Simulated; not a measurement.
Candidate structures and what became of them. SbI3, drawn as [I][Sb]([I])[I]. Multiplicity 1 throughout.

Atoms are numbered as in this geometry, which each start damages in one way:

```xyz
4

Sb     0.0088    -0.0015     1.0179
I     -1.8516    -1.5101    -0.3313
I     -0.3926     2.3489    -0.3454
I      2.2354    -0.8374    -0.3412
```
Charge 0, spin multiplicity 1.

A. all coordinates scaled by 0.88
B. bond Sb1-I3 stretched by 1.4 A
C. positions of Sb1 and I2 exchanged
D. all coordinates scaled by 1.25

Question: Say which proposals end with the intended bond graph after optimisation with PBE0/def2-TZVP with def2 ECPs, restricted as run.

Answer: A, B, D. The others end as: C → [Sb][I](I)I.

```tsv
	first stationary point	ΔE (kcal/mol)
A	minimum	0.0
B	minimum	0.0
C	very flat minimum	101.2
D	minimum	0.0
```

ΔE is the electronic energy of the final structure above the lowest one found. Bonds are judged by distance (1.2 times the sum of covalent radii, 1.32 for bridging hydrogen, 1.5 where pieces are held stiffly; atoms across a flat four-ring of two O, N, S or halogen bridges, and doubly bridged s-block atoms, are not joined). A few starts can't show that the lowest structure is among them.
